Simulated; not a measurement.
Input (B3LYP/def2-TZVPD):

Input:
```yaml
crystal:
  periodic: [false, false, false]
  atoms:
    - {symbol: Be, position_ang: [-0.00000000, -0.00000000, -1.39842396]}
    - {symbol: Cl, position_ang: [0.00000000, 0.00000000, 0.32904093]}
basis:
  gaussian:
    orbitals: def2-TZVPD
hamiltonian:
  xc: {name: B3LYP}
total_charge: 1
output: {forces: true}
```

Output:

```
Functional definition: B3LYP
integrals: 0.01 GiB planned
453 factors; their error is unknown
mean field: 0.13 GiB planned
mean field evaluation 1: about -12910.4855 eV, gradient 4.9e1 eV
mean field evaluation 2: about -12881.8950 eV, gradient 1.1e2 eV
mean field evaluation 4: about -12916.1622 eV, gradient 6.5e0 eV
mean field evaluation 8: about -12916.2967 eV, gradient 1.4e-2 eV
mean field -12916.29673477 eV, -474.6651500223 hartree, gradient 1.9e-5 eV, S^2 0.000000; 0 other end points of the search recorded, 0 dependent functions left out
the calculation of the forces begins
reference -12916.29697332 eV, -474.6651587889 hartree; 10, 10 occupied and 58, 58 virtual orbitals, 453 factors
Total energy: -12916.29697332 eV, -474.6651587889 hartree
Atom 0 at    -0.000000    -0.000000    -1.398424 Å, force    -0.000000    -0.000000     0.062454 eV/Å
Atom 1 at     0.000000     0.000000     0.329041 Å, force     0.000000    -0.000000    -0.062454 eV/Å
Dipole moment:    -0.000000     0.000000    -1.680253 e Å
```
